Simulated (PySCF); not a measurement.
C₅H₁₁Ga, SMILES C=[CH][Ga]([CH3])[CH2]C (GFN2-xTB optimised geometry):

```
17

Ga    -0.879     0.050     0.000
C     -1.874    -1.743     0.035
H     -1.262    -2.531     0.485
H     -2.135    -2.068    -0.977
H     -2.805    -1.667     0.603
C     -1.865     1.866     0.000
C     -1.756     2.566     1.362
H     -2.925     1.707    -0.241
H     -1.467     2.531    -0.777
H     -0.710     2.726     1.631
H     -2.213     1.959     2.145
H     -2.256     3.536     1.348
C      1.158     0.050     0.000
C      1.842     1.183    -0.113
H      1.718    -0.883     0.084
H      2.925     1.229    -0.123
H      1.336     2.138    -0.203
```

Method: PBE0/def2-SVP in PySCF.

**Question.** What are the frontier orbital energies and the dipole moment?

**Answer.** HOMO-2 -7.78 eV, HOMO-1 -7.37 eV, HOMO -7.05 eV, LUMO -1.12 eV, LUMO+1 0.89 eV; dipole moment 0.16 D.

On the same geometry PySCF with PBE/def2-SVP gives HOMO-2 -6.65 eV, HOMO-1 -6.11 eV, HOMO -5.83 eV, LUMO -1.95 eV, LUMO+1 -0.02 eV; dipole moment 0.15 D.

Meta-Löwdin charges at PBE0/def2-SVP: Ga1 0.55, C2 -0.52, H3 0.11, H4 0.11, H5 0.11, C6 -0.37, C7 -0.28, H8 0.10, H9 0.10, H10 0.09, H11 0.09, H12 0.10, C13 -0.29, C14 -0.19, H15 0.10, H16 0.10, H17 0.10.
